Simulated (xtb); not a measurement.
C2HO (SMILES [CH-]=C=O), charge -1, singlet, at a GFN2-xTB geometry; GFN2-xTB with ALPB(water) (xtb).

This input is right and runs as meant.

Here is a job for xtb.
```
$ xtb mol.xyz --gfn 2 --chrg -1 --uhf 0 --alpb water --json

# file mol.xyz
4

C      0.01788210    -0.12688834    -1.22755692
C      0.01203885    -0.07902655    -0.00461356
H      0.10093196    -0.67882411    -2.12908504
O     -0.03505720     0.23928919     1.19026348
```

It converges to -9.07552 Eh.

Edit:
```diff
-C      0.01203885    -0.07902655    -0.00461356
+C     0,01203885   -0.07902655   -0.00461356
```

Task: Predict the outcome of the edited job.

Result: A coordinate of atom 2 has a decimal comma. The run ends without an error and gives nearly the same energy, 25.0 µEh from the correct input's -9.07552 Eh.

Edit:
```diff
 # file mol.xyz
-4
+5
+C     0.01203885   -0.07902655   -0.00461356
```

Task: What does the program do after this edit?

Result: The line of atom 2 was pasted twice. The program stops before any SCF cycle: `-1- Found *very* short distance of  0.000E+00 for C2-C3`.

Edit:
```diff
-$ xtb mol.xyz --gfn 2 --chrg -1 --uhf 0 --alpb water --json
+$ xtb mol.xyz --gfn 2 --chrg -1 --uhf 1 --alpb water --json
```

Task: Predict the outcome of the edited job.

Result: --uhf was given the multiplicity, not the number of unpaired electrons. The program accepts it and gives the same energy as the correct input, -9.07552 Eh, so here the slip does no harm.

Edit:
```diff
 4
-
```

Task: What does the program do after this edit?

Result: The XYZ file lacks its comment line. The program stops before any SCF cycle: `-1- Error: Atom number missmatch in xyz file`.
